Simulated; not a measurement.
Results of a calculation; reference values are marked as such.
The table gives one normalised radial function P(r) = r R(r) of Fm16+ in [Hg] 5f4 (r in bohr). Code: a radial shooting solver on a logarithmic mesh with Libxc functionals. Model: non-relativistic Kohn-Sham, TPSS, spin-polarised, spherical densities, point nucleus; open shells are filled with parallel spins first (spin-orbit coupling, left out, can overturn this in heavy ions); meta-GGA in the generalised Kohn-Sham scheme; relativity is left out, which matters for an element this heavy.

| r | P |
|---|---|
| 0.0008839 | 0.0011 |
| 0.00117 | 0.0019 |
| 0.00156 | 0.0033 |
| 0.002064 | 0.0057 |
| 0.002753 | 0.0098 |
| 0.003642 | 0.0164 |
| 0.004858 | 0.0274 |
| 0.006428 | 0.0443 |
| 0.008573 | 0.0705 |
| 0.01134 | 0.1066 |
| 0.01513 | 0.1544 |
| 0.02002 | 0.2052 |
| 0.0267 | 0.2445 |
| 0.03533 | 0.2391 |
| 0.04712 | 0.1504 |
| 0.06234 | -0.0306 |
| 0.08315 | -0.2520 |
| 0.11 | -0.3438 |
| 0.1467 | -0.1459 |
| 0.1942 | 0.2604 |
| 0.259 | 0.4768 |
| 0.3426 | 0.1255 |
| 0.457 | -0.5217 |
| 0.6046 | -0.6145 |
| 0.8064 | 0.1596 |
| 1.067 | 0.9856 |
| 1.423 | 1.0282 |
| 1.883 | 0.4996 |
| 2.511 | 0.1061 |
| 3.323 | 0.0090 |

Which n and l does it have? It may be an empty orbital.

Answer. n = 6, l = 1: the number of nodes gives n - l - 1 = 4, the rise at small r (about r^(l+1)) gives l, and the extent must fit the shell. The curve is that of 6p up; the table hardly tells the two spins apart. 6p up (empty): eigenvalue -266.34 eV, 4 radial nodes at r = 0.0599, 0.163, 0.362, 0.770 bohr, <r> = 1.26 bohr, 90 % of the charge inside 1.74 bohr.

Run time: the calculation behind this needed 0.27 s of wall time on one thread (processor not recorded).
